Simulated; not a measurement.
Reactions of `BC[SiH2]O`.

Gas-phase electronic energies from the program, PBE0-D4/def2-TZVP geometries. CCSD(T)/CBS adds triple-zeta CCSD(T) − MP2 to the extrapolated MP2 energy (def2 sets, frozen cores). This one scheme is used for every species. DFT in def2-TZVPP. B3LYP here is the variant with VWN-RPA as its local correlation; programs differ in this. One conformer a species, not always the lowest.

```json
{"reaction": "`BC[SiH2]O` + `BCOC` → `BBCOC` + `C[SiH2]O`", "CCSD(T)/CBS(def2) (kJ/mol)": "26"}
{"reaction": "`BC[SiH2]O` + `N[SiH](F)F` → `BN[SiH](F)F` + `C[SiH2]O`", "CCSD(T)/CBS(def2) (kJ/mol)": "-115"}
{"reaction": "`BC[SiH2]O` + `C=C(F)[SiH3]` → `B/C=C(\\F)[SiH3]` + `C[SiH2]O`", "CCSD(T)/CBS(def2) (kJ/mol)": "?"}
{"reaction": "`BC[SiH2]O` + HCl → `BCCl` + `O[SiH3]`", "CCSD(T)/CBS(def2) (kJ/mol)": "?"}
{"reaction": "`BC[SiH2]O` + `CN[SiH3]` → `CN([SiH3])[SiH2]O` + `BC`", "CCSD(T)/CBS(def2) (kJ/mol)": "-58"}
{"reaction": "`BC[SiH2]O` + `CC` → `CCC[SiH2]O` + BH₃", "CCSD(T)/CBS(def2) (kJ/mol)": "77"}
```

Task: Fill in the missing values. (An estimate is asked.)

Result: Computed: `BC[SiH2]O` + `C=C(F)[SiH3]` → `B/C=C(\F)[SiH3]` + `C[SiH2]O`: -8.6 kJ/mol; `BC[SiH2]O` + HCl → `BCCl` + `O[SiH3]`: +91.5 kJ/mol.

Largest T1 diagnostic: 0.013, for `B/C=C(\F)[SiH3]`.

Wall times of runs on species here: PBE0-D4/def2-TZVP vibrational analysis (13 runs), 1.5 s to 2.8 min each. They ran on 2 threads of various AMD EPYC, Arm Neoverse and Intel Xeon processors (where recorded). Some shared hosts; development build.
